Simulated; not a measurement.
The numbers below are computed, except where a source is named.
A nucleus of charge 100.1 with 99 electrons, 99 electrons, occupied as [Rn] 5f13. Code: a radial shooting solver on a logarithmic mesh with Libxc functionals. Model: scalar-relativistic Kohn-Sham, SCAN, spin-unpolarised, spherical densities, finite nucleus; meta-GGA in the generalised Kohn-Sham scheme; Fermi nuclear charge, rms radius 5.89 fm (estimated from 0.836 A^(1/3) + 0.57 fm).

Normalised radial functions P(r) = r R(r), r in bohr:

```
   r/bohr * 4f, o 5p (the largest magnitude, 1.88, reaches the edge; | marks zero, & curves that meet)
 0.001403                             &
 0.001886                             &
 0.002516                             &
 0.003382                             *o
 0.004547                             *o
 0.006114                             * o
  0.00822                             *  o
  0.01096                             *   o
  0.01474                             *    o
  0.01982                             *     o
  0.02664                             *      o
  0.03582                             |*   o
  0.04778                             | &
  0.06424                         o   |   *
  0.08636                     o       |       *
   0.1161                     o       |            *
   0.1549                             |o                   *
   0.2082                             |          o              *
   0.2799                             |          o               *
   0.3764                          o  |                    *
    0.506          o                  |           *
   0.6749        o                    |    *
   0.9074                 o           |*
     1.22                         o   *
     1.64                            o*
    2.205                             &
    2.941                             &
    3.954                             &
    5.316                             &
```

4f: eigenvalue -574.84 eV, 0 radial nodes, <r> = 0.304 bohr, 90 % of the charge inside 0.467 bohr. 5p: eigenvalue -289.39 eV, 3 radial nodes at r = 0.0533, 0.152, 0.356 bohr, <r> = 0.642 bohr, 90 % of the charge inside 0.910 bohr.

Time and hardware: the calculation behind this needed 0.22 s (wall time) on one thread (processor not recorded).
